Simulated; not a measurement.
Am27+, 68 electrons, occupied as [Xe] 4f13 5f1 (not the ground configuration).

All-electron calculation, scalar-relativistic Kohn-Sham, r2SCAN, spin-polarised, spherical densities, finite nucleus; open shells are filled with parallel spins first (spin-orbit coupling, left out, can overturn this in heavy ions); meta-GGA in the generalised Kohn-Sham scheme; Fermi nuclear charge, rms radius 5.9048 fm. Program: a radial shooting solver on a logarithmic mesh with Libxc functionals.

Energy parts (eV):
part                       energy
total                  -817940.16
kinetic                 975638.69
electron-nucleus      -2031349.50
Hartree                 250558.80
exchange-correlation    -12788.14

Orbitals (lengths in bohr, moments of r in powers of bohr; <r^-3> diverges for s and p1/2):
1s down: occ. 1; eigenvalue (eV) -126295.7; <1/r> 130.0; <r^2> 0.0002390; <r^4> 1.651e-07
1s up: occ. 1; eigenvalue (eV) -126295.7; <1/r> 130.0; <r^2> 0.0002390; <r^4> 1.651e-07
2s up: occ. 1; eigenvalue (eV) -24559.61; <1/r> 30.69; <r^2> 0.003552; <r^4> 0.00002222
2s down: occ. 1; eigenvalue (eV) -24559.58; <1/r> 30.69; <r^2> 0.003552; <r^4> 0.00002222
2p up: occ. 3; eigenvalue (eV) -20313.11; <1/r> 25.17; <r^2> 0.003231; <r^-3> 54550; <r^4> 0.00002089
2p down: occ. 3; eigenvalue (eV) -20313.06; <1/r> 25.17; <r^2> 0.003230; <r^-3> 54550; <r^4> 0.00002089
3s up: occ. 1; eigenvalue (eV) -6833.345; <1/r> 11.30; <r^2> 0.02269; <r^4> 0.0007775
3s down: occ. 1; eigenvalue (eV) -6831.124; <1/r> 11.31; <r^2> 0.02268; <r^4> 0.0007769
3p up: occ. 3; eigenvalue (eV) -5658.699; <1/r> 9.759; <r^2> 0.02463; <r^-3> 13460; <r^4> 0.0009492
3p down: occ. 3; eigenvalue (eV) -5656.335; <1/r> 9.762; <r^2> 0.02462; <r^-3> 13470; <r^4> 0.0009484
3d up: occ. 5; eigenvalue (eV) -4686.692; <1/r> 9.010; <r^2> 0.02057; <r^-3> 1448; <r^4> 0.0007358
3d down: occ. 5; eigenvalue (eV) -4684.885; <1/r> 9.012; <r^2> 0.02056; <r^-3> 1449; <r^4> 0.0007349
4s up: occ. 1; eigenvalue (eV) -2307.697; <1/r> 4.975; <r^2> 0.1026; <r^4> 0.01497
4s down: occ. 1; eigenvalue (eV) -2305.046; <1/r> 4.972; <r^2> 0.1027; <r^4> 0.01499
4p up: occ. 3; eigenvalue (eV) -1918.973; <1/r> 4.362; <r^2> 0.1197; <r^-3> 3682; <r^4> 0.02072
4p down: occ. 3; eigenvalue (eV) -1916.552; <1/r> 4.360; <r^2> 0.1198; <r^-3> 3677; <r^4> 0.02074
4d up: occ. 5; eigenvalue (eV) -1544.683; <1/r> 3.956; <r^2> 0.1284; <r^-3> 368.1; <r^4> 0.02498
4d down: occ. 5; eigenvalue (eV) -1542.194; <1/r> 3.954; <r^2> 0.1285; <r^-3> 367.5; <r^4> 0.02501
4f up: occ. 7; eigenvalue (eV) -1158.987; <1/r> 3.638; <r^2> 0.1209; <r^-3> 85.05; <r^4> 0.02481
4f down: occ. 6; eigenvalue (eV) -1155.926; <1/r> 3.636; <r^2> 0.1210; <r^-3> 84.95; <r^4> 0.02487
5s up: occ. 1; eigenvalue (eV) -1011.958; <1/r> 2.412; <r^2> 0.3877; <r^4> 0.2041
5s down: occ. 1; eigenvalue (eV) -1009.797; <1/r> 2.413; <r^2> 0.3877; <r^4> 0.2042
5p up: occ. 3; eigenvalue (eV) -874.7555; <1/r> 2.148; <r^2> 0.4621; <r^-3> 1108; <r^4> 0.2911
5p down: occ. 3; eigenvalue (eV) -872.2896; <1/r> 2.150; <r^2> 0.4615; <r^-3> 1111; <r^4> 0.2903
5f up: occ. 1; eigenvalue (eV) -583.6099; <1/r> 1.710; <r^2> 0.6456; <r^-3> 23.06; <r^4> 0.5969
5f down: occ. 0; eigenvalue (eV) -578.8441; <1/r> 1.724; <r^2> 0.6379; <r^-3> 23.53; <r^4> 0.5843

The highest occupied level is 5f up at -583.61 eV. The spin density at the nucleus is -29.78 e/bohr^3 (1s 0.20, 2s -4.46, 3s -70.08, 4s 50.55, 5s -6.00). The density falls to 0.001 e/bohr^3 at r = 1.58 bohr.

Time and hardware: the run behind this needed 0.15 s of wall time on one thread (processor not recorded).
